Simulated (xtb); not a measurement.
C₂H₈GeSe, SMILES CC[Se][GeH3]. All values are semi-empirical tight-binding results from xtb (GFN2-xTB unless named), good for trends rather than for accurate numbers. Geometry: GFN2-xTB. The structure was generated by enumeration, and PubChem lists no compound with its InChIKey, so it may never have been made. One conformer was computed; it need not be the lowest.

Optimised geometry:

Bonds (Å): Se1–C2 1.986, Se1–Ge9 2.318, C2–C3 1.514, C2–H4 1.091, C2–H5 1.091, C3–H6 1.088, C3–H7 1.091, C3–H8 1.089, Ge9–H10 1.505, Ge9–H11 1.496, Ge9–H12 1.506. Bond angles (°): C2–Se1–Ge9 97.5, Se1–C2–C3 112.8, Se1–C2–H4 107.1, Se1–C2–H5 105.0, C3–C2–H4 111.5, C3–C2–H5 111.2, H4–C2–H5 109.0, C2–C3–H6 110.7, C2–C3–H7 110.7, C2–C3–H8 109.8, H6–C3–H7 108.5, H6–C3–H8 108.6, H7–C3–H8 108.5, Se1–Ge9–H10 109.7, Se1–Ge9–H11 109.6, Se1–Ge9–H12 113.5, H10–Ge9–H11 109.1, H10–Ge9–H12 107.3, H11–Ge9–H12 107.6.
Charge 0, spin multiplicity 1.

For metal compounds this method's bond lengths and energies can be far off.

```yaml
orbital_gap: 4.08 eV
zero_point_energy: 54.2 kcal/mol
G − E(el) at 298.15 K (modified RRHO): 33.2 kcal/mol
```

Task: Give the atomic charges and the Wiberg bond orders between heavy atoms. (The exact figures need the calculation; the answer reports its results.)

Result: charges (e) Se1 -0.22, C2 -0.01, C3 -0.10, H4 0.05, H5 0.05, H6 0.05, H7 0.05, H8 0.04, Ge9 0.15, H10 -0.03, H11 -0.01, H12 -0.02. Bond orders Se1–C2 0.99, C2–C3 1.03, Se1–Ge9 1.01.
